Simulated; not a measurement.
Calculated with an electronic-structure code (gas phase, PBE0-D4/def2-TZVP geometries, no zero-point term in ΔE). CBS: MP2 limit from def2 TZ/QZ plus the TZ coupled-cluster correction, frozen cores. DFT in def2-TZVPP. HSE06 is defined as in plane-wave codes. One conformer a species, not always the lowest.

Consider the cleavage of the Si–B bond: `CB([SiH3])S` + `N[SiH](Cl)Cl` → `[SiH3]N[SiH](Cl)Cl` + `CBS`.

`CB([SiH3])S`:

Cartesian coordinates in Å:
```
C -0.895 -1.177 -0.150
B -0.151 0.083 0.399
Si 1.252 1.041 -0.700
S -0.455 0.783 2.002
H -0.170 -1.954 -0.418
H -1.409 -0.928 -1.086
H -1.626 -1.612 0.536
H 1.843 2.218 -0.005
H 0.658 1.510 -1.985
H 2.358 0.101 -1.042
H -1.405 -0.064 2.449
```

`N[SiH](Cl)Cl`:

Z-matrix (Å, degrees):
```
Si
Cl 1 2.041
Cl 1 2.056 2 107.0
N 1 1.692 2 107.5 3 124.1
H 1 1.472 2 110.9 3 -115.5
H 4 1.007 1 120.6 2 -43.0
H 4 1.008 1 120.1 2 169.5
```

`[SiH3]N[SiH](Cl)Cl`:

Cartesian coordinates in Å:
```
Si -0.173 -1.452 0.704
N 0.031 -0.268 -0.549
Si 0.192 1.413 -0.381
Cl 1.657 2.106 -1.628
Cl -1.520 2.420 -0.884
H -1.511 -2.096 0.633
H -0.031 -0.736 1.995
H 0.858 -2.516 0.593
H -0.025 -0.610 -1.499
H 0.523 1.738 1.015
```

`CBS`:

```xyz
8

C    -0.238   -0.117   -1.069
B     0.205   -0.191    0.423
S    -0.135    1.176    1.514
H    -0.896   -0.962   -1.299
H     0.637   -0.247   -1.717
H    -0.747    0.805   -1.357
H     0.771   -1.146    0.865
H     0.403    0.682    2.641
```

CCSD(T)/CBS gives -16.4 kcal/mol.

**Question.** Another level gave -20.8 kcal/mol. Which?
A. HF/def2-TZVPP
B. HSE06/def2-TZVPP
C. RPA@PBE/def2-TZVPP
D. BHLYP-D4/def2-TZVPP

**Answer.** A. HF/def2-TZVPP -20.8, RPA@PBE/def2-TZVPP -16.7, HSE06 -13.6, BHLYP-D4 -18.1 kcal/mol.

Largest T1 diagnostic among the species: 0.014.

From PBE to PBE0 (25 % exact exchange), in def2-TZVPP and without D4, ΔE moves by −1.7 kcal/mol. At CCSD(T), def2-SVP lies +1.0 kcal/mol from the extrapolated value and def2-TZVPP −0.1 kcal/mol.

CCSD(T)/CBS has its own doubt, a few kJ/mol and more with outer-core shells, so smaller differences from it don't rank the levels.

Wall-clock times of runs on species here (7 to 11 atoms): CCSD(T)/def2-SVP single point (4 runs), 1.2 to 4.4 s each; BHLYP-D4/def2-TZVPP single point (4 runs), 2 to 4.8 s each; PBE0-D4/def2-TZVP relaxation (4 runs), 16 to 47 s each; PBE0-D4/def2-TZVP vibrational analysis (4 runs), 62 s to 3 min each. They ran on 2 to 4 threads of various AMD EPYC and Arm Neoverse processors (where recorded). Some hosts were shared, and the program was a development build.
